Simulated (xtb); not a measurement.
xtb input (GFN1-xTB):

```bash
xtb mol.xyz --gfn 1 --sp --chrg 1 --uhf 0
```
mol.xyz:
```
2

Te    -0.00000000    -0.00000000    -0.55241785
Cl     0.00000000     0.00000000     1.68974872
```

Output:

```
           -------------------------------------------------
          |                Calculation Setup                |
           -------------------------------------------------

           -------------------------------------------------
          |                 G F N 1 - x T B                 |
           -------------------------------------------------

        Reference                      10.1021/acs.jctc.7b00118
      * Hamiltonian:
        H0-scaling (s, p, d)           1.850000    2.250000    2.000000
        zeta-weighting                 0.000000
      * Dispersion:
        s8                             2.400000
        a1                             0.630000
        a2                             5.000000
        s9                             0.000000
      * Repulsion:
        kExp                           1.500000
        rExp                           1.000000
      * Coulomb:
        alpha                          2.000000
        third order                    atomic
        anisotropic                    false
      * Halogen bond correction:
        rad-scale                      1.300000
        damping                        0.440000

          ...................................................
          :                      SETUP                      :
          :.................................................:
          :  # basis functions                  20          :
          :  # atomic orbitals                  18          :
          :  # shells                            6          :
          :  # electrons                        12          :
          :  # halogen bonds                     0          :
          :  max. iterations                   250          :
          :  Hamiltonian                  GFN1-xTB          :
          :  restarted?                      false          :
          :  GBSA solvation                  false          :
          :  PC potential                    false          :
          :  electronic temp.          300.0000000     K    :
          :  accuracy                    1.0000000          :
          :  -> integral cutoff          0.2500000E+02      :
          :  -> integral neglect         0.1000000E-07      :
          :  -> SCF convergence          0.1000000E-05 Eh   :
          :  -> wf. convergence          0.2000000E-04 e    :
          :  Broyden damping             0.4000000          :
          :  net charge                          1          :
          :  unpaired electrons                  0          :
          ...................................................

 iter      E             dE          RMSdq      gap      omega  full diag
   1     -6.6418684 -0.664187E+01  0.176E+01    0.00       0.0  T
   2     -6.0317362  0.610132E+00  0.229E+01    0.00       1.0  T
   3     -7.4160184 -0.138428E+01  0.681E+00    0.00       1.0  T
   4     -7.4438638 -0.278454E-01  0.468E+00    0.00       1.0  T
   5     -7.4471045 -0.324071E-02  0.423E+00    0.00       1.0  T
   6     -7.4736476 -0.265431E-01  0.100E+00    0.00       1.0  T
   7     -7.4742970 -0.649457E-03  0.496E-01    0.00       1.0  T
   8     -7.4745458 -0.248735E-03  0.118E-01    0.00       1.0  T
   9     -7.4745660 -0.202053E-04  0.521E-02    0.00       1.4  T
  10     -7.4745717 -0.569719E-05  0.881E-04    0.00      80.3  T
  11     -7.4745717 -0.137187E-08  0.484E-04    0.00     146.2  T
  12     -7.4745717 -0.341382E-09  0.159E-04    0.00     443.6  T
  13     -7.4745717 -0.413722E-10  0.123E-05    0.00    5772.2  T

   *** convergence criteria satisfied after 13 iterations ***

         #    Occupation            Energy/Eh            Energy/eV
      -------------------------------------------------------------
         1        2.0000           -1.4400474             -39.1857
         2        2.0000           -1.2176707             -33.1345
         3        2.0000           -0.7854448             -21.3730
         4        2.0000           -0.7566734             -20.5901
         5        2.0000           -0.7566734             -20.5901
         6        1.0000           -0.6778448             -18.4451 (HOMO)
         7        1.0000           -0.6778448             -18.4451 (LUMO)
         8                         -0.5546744             -15.0935
         9                         -0.3587253              -9.7614
        10                         -0.3587253              -9.7614
        11                         -0.3488505              -9.4927
       ...                                ...                  ...
        18                          0.1209095               3.2901
      -------------------------------------------------------------
                  HL-Gap            0.0000000 Eh            0.0000 eV
             Fermi-level           -0.6778448 Eh          -18.4451 eV

 SCC (total)                   0 d,  0 h,  0 min,  0.002 sec
 SCC setup                      ...        0 min,  0.000 sec (  2.925%)
 Dispersion                     ...        0 min,  0.000 sec (  1.219%)
 classical contributions        ...        0 min,  0.000 sec (  0.567%)
 integral evaluation            ...        0 min,  0.001 sec ( 28.105%)
 iterations                     ...        0 min,  0.001 sec ( 41.119%)
 molecular gradient             ...        0 min,  0.000 sec ( 21.142%)
 printout                       ...        0 min,  0.000 sec (  4.618%)

         :::::::::::::::::::::::::::::::::::::::::::::::::::::
         ::                     SUMMARY                     ::
         :::::::::::::::::::::::::::::::::::::::::::::::::::::
         :: total energy              -7.467672194305 Eh    ::
         :: gradient norm              0.004385608950 Eh/a0 ::
         :: HOMO-LUMO gap              0.000000000000 eV    ::
         ::.................................................::
         :: SCC energy                -7.474571661623 Eh    ::
         :: -> electrostatic           0.148900708431 Eh    ::
         :: repulsion energy           0.007364670024 Eh    ::
         :: dispersion energy         -0.000465202705 Eh    ::
         :: halogen bond corr.         0.000000000000 Eh    ::
         :: add. restraining           0.000000000000 Eh    ::
         :: total charge               1.000000000000 e     ::
         :::::::::::::::::::::::::::::::::::::::::::::::::::::

           -------------------------------------------------
          |                Property Printout                |
           -------------------------------------------------

    * Orbital Energies and Occupations

         #    Occupation            Energy/Eh            Energy/eV
      -------------------------------------------------------------
         1        2.0000           -1.4400474             -39.1857
         2        2.0000           -1.2176707             -33.1345
         3        2.0000           -0.7854448             -21.3730
         4        2.0000           -0.7566734             -20.5901
         5        2.0000           -0.7566734             -20.5901
         6        1.0000           -0.6778448             -18.4451 (HOMO)
         7        1.0000           -0.6778448             -18.4451 (LUMO)
         8                         -0.5546744             -15.0935
         9                         -0.3587253              -9.7614
        10                         -0.3587253              -9.7614
        11                         -0.3488505              -9.4927
        12                         -0.3488505              -9.4927
        13                         -0.3172570              -8.6330
        14                         -0.3172570              -8.6330
        15                         -0.3039013              -8.2696
        16                         -0.2458660              -6.6904
Note: The following floating-point exceptions are signalling: IEEE_UNDERFLOW_FLAG IEEE_DENORMAL
normal termination of xtb
        17                         -0.2458660              -6.6904
        18                          0.1209095               3.2901
      -------------------------------------------------------------
                  HL-Gap            0.0000000 Eh            0.0000 eV
             Fermi-level           -0.6778448 Eh          -18.4451 eV

  Mulliken/CM5 charges         n(s)   n(p)   n(d)
     1Te    0.52319  0.54556   1.996  3.383  0.098
     2Cl    0.47681  0.45444   1.954  4.561  0.008

Wiberg/Mayer (AO) data.
largest (>0.10) Wiberg bond orders for each atom

 ---------------------------------------------------------------------------
     #   Z sym  total        # sym  WBO       # sym  WBO       # sym  WBO
 ---------------------------------------------------------------------------
     1  52 Te   1.564 --     2 Cl   1.564
     2  17 Cl   1.564 --     1 Te   1.564
 ---------------------------------------------------------------------------

Topologies differ in total number of bonds
Writing topology from bond orders to xtbtopo.mol

 dipole moment from electron density (au)
     X       Y       Z
   0.0000  -0.0000   0.5520  total (Debye):    1.403

           -------------------------------------------------
          | TOTAL ENERGY               -7.467672194305 Eh   |
          | GRADIENT NORM               0.004385608950 Eh/α |
          | HOMO-LUMO GAP               0.000000000000 eV   |
           -------------------------------------------------

------------------------------------------------------------------------
------------------------------------------------------------------------
 total:
 SCF:
```

This is an excited singlet: at this geometry the triplet lies 1.00 eV lower at CCSD(T)/CBS(def2-TZVPPD,def2-QZVPPD).
